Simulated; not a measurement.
Reaction (redistribution): `C[SiH2]N[SiH](O)O` + `[OH][Zn][CH2]Cl` → `O[SiH2]N[SiH](O)O` + `[CH3][Zn][CH2]Cl`

Computed with an electronic-structure code on PBE0-D4/def2-TZVP structures; ΔE is electronic, products minus reactants. CCSD(T)/CBS is the MP2 limit (def2-TZVPP, def2-QZVPP) plus CCSD(T) − MP2 in def2-TZVPP, frozen cores. Functionals use def2-TZVPP. B3LYP here is the variant with VWN-RPA as its local correlation; programs differ in this. Scalar relativity is left out up to krypton. One conformer a species, not always the lowest.

```json
{"level": "PBE-D4", "ΔE (kJ/mol)": "-50.1", "difference from CCSD(T)/CBS": "0.9"}
{"level": "r2SCAN-D4", "ΔE (kJ/mol)": "-54.2", "difference from CCSD(T)/CBS": "-3.2"}
{"level": "PBE0-D4", "ΔE (kJ/mol)": "-52.9", "difference from CCSD(T)/CBS": "-1.9"}
{"level": "B3LYP-D4", "ΔE (kJ/mol)": "-54.7", "difference from CCSD(T)/CBS": "-3.7"}
{"level": "ωB97X-V", "ΔE (kJ/mol)": "-52.2", "difference from CCSD(T)/CBS": "-1.2"}
{"level": "ωB97M-V", "ΔE (kJ/mol)": "-57.8", "difference from CCSD(T)/CBS": "-6.8"}
{"level": "B2PLYP", "ΔE (kJ/mol)": "-53.2", "difference from CCSD(T)/CBS": "-2.2"}
{"level": "PBE", "ΔE (kJ/mol)": "-48.8", "difference from CCSD(T)/CBS": "2.2"}
{"level": "r2SCAN", "ΔE (kJ/mol)": "-54.1", "difference from CCSD(T)/CBS": "-3.1"}
{"level": "PBE0", "ΔE (kJ/mol)": "-51.9", "difference from CCSD(T)/CBS": "-0.9"}
{"level": "B3LYP", "ΔE (kJ/mol)": "-52.4", "difference from CCSD(T)/CBS": "-1.4"}
{"level": "HF/def2-TZVPP", "ΔE (kJ/mol)": "-51.8", "difference from CCSD(T)/CBS": "-0.8"}
{"level": "MP2/def2-TZVPP", "ΔE (kJ/mol)": "-56.3", "difference from CCSD(T)/CBS": "-5.3"}
{"level": "SCS-MP2/def2-TZVPP", "ΔE (kJ/mol)": "-53.4", "difference from CCSD(T)/CBS": "-2.4"}
{"level": "CCSD/def2-TZVPP", "ΔE (kJ/mol)": "-53.5", "difference from CCSD(T)/CBS": "-2.5"}
{"level": "CCSD(T)/def2-TZVPP", "ΔE (kJ/mol)": "-54.6", "difference from CCSD(T)/CBS": "-3.6"}
{"level": "HF/def2-QZVPP", "ΔE (kJ/mol)": "-48.7", "difference from CCSD(T)/CBS": "2.3"}
{"level": "MP2/def2-QZVPP", "ΔE (kJ/mol)": "-53.2", "difference from CCSD(T)/CBS": "-2.2"}
{"level": "SCS-MP2/def2-QZVPP", "ΔE (kJ/mol)": "-50.4", "difference from CCSD(T)/CBS": "0.6"}
{"level": "HF/CBS(def2)", "ΔE (kJ/mol)": "-48.3", "difference from CCSD(T)/CBS": "2.7"}
{"level": "MP2/CBS(def2)", "ΔE (kJ/mol)": "-52.7", "difference from CCSD(T)/CBS": "-1.7"}
{"level": "CCSD/CBS(def2)", "ΔE (kJ/mol)": "-50.0", "difference from CCSD(T)/CBS": "1.0"}
{"level": "CCSD(T)/CBS", "ΔE (kJ/mol)": "-51.0", "difference from CCSD(T)/CBS": "0"}
```

Largest T1 diagnostic among the species: 0.015.

From PBE to PBE0 (25 % exact exchange), in def2-TZVPP and without D4, ΔE moves by −3.1 kJ/mol.

Wall times of runs on species here (7 to 15 atoms): PBE0-D4/def2-TZVPP single point (4 runs), 4.4 to 13 s each on 2 to 4 threads, plus one NVIDIA H100 GPU for 2 of the runs; PBE-D4/def2-TZVPP single point (4 runs), 3.6 to 14 s each on 2 to 4 threads, plus one NVIDIA H100 GPU for 2 of the runs; MP2/def2-QZVPP single point (2 runs), 8.5 to 12 s each on one NVIDIA H100 GPU, with 2 threads; CCSD(T)/def2-TZVPP single point (2 runs), 11 to 14 s each on one NVIDIA H100 GPU, with 2 threads; wB97M-V/def2-TZVPP single point (4 runs), 11 to 19 s each on 2 to 4 threads, plus one NVIDIA H100 GPU for 2 of the runs; PBE0-D4/def2-TZVP vibrational analysis, 2.5 min on 2 threads. They ran on various AMD EPYC and Arm Neoverse processors. The hosts and some GPUs were shared with other jobs. The program was a development build.
